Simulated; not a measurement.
`OC#[C][GeH3]` + H₂ → GeH₄ + `C#CO` at 700 K and 1 bar (hydrogenolysis of a Ge–C bond).

Computed with an electronic-structure code on PBE0-D4/def2-TZVP structures; ΔE is electronic, products minus reactants. CCSD(T)/CBS adds triple-zeta CCSD(T) − MP2 to the extrapolated MP2 energy (def2 sets, frozen cores). This one scheme is used for every species. For Ge outer-core shells are correlated without core-valence functions, which leaves a few kJ/mol of doubt a bond. Scalar relativity is left out up to krypton. Each species was taken in one conformer, which may not be the lowest.

```json
{"species": "`OC#[C][GeH3]`", "CCSD(T)/CBS energy (Eh)": "-2229.70457", "H − E (kJ/mol)": "188.5", "S (J/(mol·K))": "436.4"}
{"species": "H₂", "CCSD(T)/CBS energy (Eh)": "-1.17544", "H − E (kJ/mol)": "46.8", "S (J/(mol·K))": "155.3"}
{"species": "GeH₄", "CCSD(T)/CBS energy (Eh)": "-2078.49493", "H − E (kJ/mol)": "112.9", "S (J/(mol·K))": "267.3"}
{"species": "`C#CO`", "CCSD(T)/CBS energy (Eh)": "-152.38380", "H − E (kJ/mol)": "123.4", "S (J/(mol·K))": "303.4"}
```

H − E and S are ideal-gas, rigid-rotor, harmonic terms from PBE0-D4/def2-TZVP, for one conformer and one mirror image of each species. For small species the MP2-based limit differs from directly extrapolated CCSD(T) by up to some mEh (0.8 for H₂); such offsets cancel only in part. 1 Eh = 2625.50 kJ/mol, R = 8.31446 J/(mol·K).

By hand: ΔE, ΔH, ΔS and ΔG.

ΔE = (-2078.49493) + (-152.38380) − (-2229.70457) − (-1.17544) = 0.00128 Eh = 3.4 kJ/mol. Δ(H − E) = 112.9 + 123.4 − 188.5 − 46.8 = 1.0, so ΔH = 4.4 kJ/mol. ΔS = 267.3 + 303.4 − 436.4 − 155.3 = -21.0 J/(mol·K). ΔG = 4.4 − 700 × (-21.0)/1000 = 19.1 kJ/mol.

By hand: the equilibrium constant, and the temperature at which ΔG would vanish if ΔH and ΔS stayed fixed.

log₁₀ K = −ΔG/(RT ln 10) = -1.4. ΔH and −TΔS have one sign here, so there is no such temperature.

TΔS isn't small against ΔH here. A doubt of 5 kJ/mol in ΔE shifts log₁₀ K by 0.4 here. Other conformers and mirror images would add mixing entropy, several J/(mol·K) or more a flexible species. Modes under 60 cm⁻¹, often nearly free rotors, make the harmonic entropy too high. These are equilibria of isolated gas molecules and say nothing of rates. Largest T1 diagnostic: 0.013 (customary marks: 0.02 for closed shells, 0.045 for open ones).

Wall-clock times of runs on species here (2 to 8 atoms): PBE0-D4/def2-TZVP relaxation (4 runs), 0.15 to 25 s each; PBE0-D4/def2-TZVP vibrational analysis (4 runs), 0.15 s to 2.1 min each. They ran on 2 to 4 threads of Arm Neoverse V2 (where recorded). Some hosts were shared, so the times are rough. The program was a development build.
